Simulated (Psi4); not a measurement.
Here is a job for Psi4.
```
memory 2 GB

molecule {
1 1
  Cl   -1.43456791   -0.16093157    0.09373424
  C    -0.00371630    0.60436866   -0.03275166
  Cl    1.43649532   -0.15251592   -0.07674804
  H    -0.01046814    1.70239539   -0.09225541
}

set basis def2-svp

energy('scs-mp2')
print_variables()
```

Give the number of basis functions at the level SCS-MP2/def2-SVP (Psi4).

55

What plain MP2 correlation energy, before spin-component scaling, does the SCS-MP2/def2-SVP job print?

-0.4180 Eh

Predict the nuclear repulsion energy from SCS-MP2/def2-SVP.

130.0347 Eh

What total energy does SCS-MP2/def2-SVP give?

-957.1728 Eh
